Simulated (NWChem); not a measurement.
```tsv
	SMILES	formula	geometry optimised at
A	C1(F)B(F)CC=1	C3H3BF2	PBE0/def2-SVP
B	[Cl][BeH]	BeHCl	PBE-D3(BJ)/def2-SVP
C	[PH2][GeH3]	GePH5	PBE-D3(BJ)/def2-SVP
D	[Cl][Ge][OH]	GeHOCl, singlet	PBE0/def2-SVP
```

Q: Rank by dipole moment, lowest first, as NWChem gives it at MN15-L/def2-SVP. Flexible species stand in one conformer each, which need not be the lowest.

A: B (0.46 D), C (0.87 D), A (1.70 D), D (3.13 D)
